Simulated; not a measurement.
Results of a calculation; reference values are marked as such.
How relativity changes the ionisation of the radon ion Rn+ ([Hg] 6p5) to Rn2+ ([Hg] 6p4). Spin-unpolarised spherical Kohn-Sham, PBE, point nucleus unless stated (finite: rms radius 5.6915 fm), a radial shooting solver on a logarithmic mesh with Libxc functionals. A level marked "c x" has the speed of light scaled by that factor and shares open shells by 2j + 1; other Dirac levels either fill j = l - 1/2 first or share by 2j + 1.

| level | E(Rn+) (hartree) | E(Rn2+) (hartree) | IE (eV) | HOMO | <r> HOMO (bohr) |
|---|---|---|---|---|---|
| non-rel. | -21870.1434 | -21869.3998 | 20.236 | 6p | 2.406 |
| scalar-rel. | -23556.1656 | -23555.4166 | 20.383 | 6p | 2.348 |
| scalar-rel., finite nucleus | -23546.9522 | -23546.2030 | 20.386 | 6p | 2.348 |
| Dirac, 2j+1 shares | -23620.9032 | -23620.1443 | 20.652 | 6p3/2 | 2.437 |
| Dirac, low j first | -23620.9516 | -23620.2512 | 19.057 | 6p3/2 | 2.443 |
| Dirac, 2j+1 shares, finite nucleus | -23611.5481 | -23610.7890 | 20.655 | 6p3/2 | 2.436 |
| Dirac, c x 0.85 | -24580.9236 | -24580.1510 | 21.024 | 6p3/2 | 2.461 |
| Dirac, c x 2 | -22239.5952 | -22238.8492 | 20.300 | 6p3/2 | 2.411 |
| Dirac, c x 10 | -21884.2685 | -21883.5247 | 20.239 | 6p3/2 | 2.406 |

NIST Atomic Spectra Database: 19.0 eV (theoretical). The relativistic part of the total energy of Rn+ is -1741 hartree (Dirac, 2j+1 shares, finite nucleus), 8 % of the non-relativistic value. Spin polarisation and multiplet splitting of open shells are left out at every level.

Beside tabulated values, note that relativity, absent from the non-relativistic runs, is large for the heavy elements, and spin-unpolarised runs miss the spin-polarisation part of the exchange energy of open shells, and scalar-relativistic runs lack spin-orbit coupling.

Run times: 18 timed runs behind this took 0.12 to 0.19 s of wall time each (median 0.17 s), on one thread of Arm Neoverse V2. The hosts were shared, so the times are rough.
